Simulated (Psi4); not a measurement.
Psi4 was given this input:
```
memory 2 GB

molecule mol {
1 2
C    -0.013632   -0.006417    0.653353
C     0.013632    0.006417   -0.653353
H     0.209687    0.853950    1.296494
H    -0.263229   -0.879152    1.269606
H    -0.209794    0.879219   -1.279475
H     0.263336   -0.854018   -1.286625
}

set {
  basis 6-31g*
  reference uks
}

energy('svwn')
print_variables()
```

Task: Estimate the nuclear repulsion energy that Psi4 prints for this input.

Result: 33.4354 Eh

Task: What is the computed <S^2> (SVWN/6-31G*)?

Result: 0.751

The nuclear repulsion energy follows from the nuclear charges and positions alone. The <S^2> belongs to the state on which the SCF converged, which isn't shown to be the lowest.
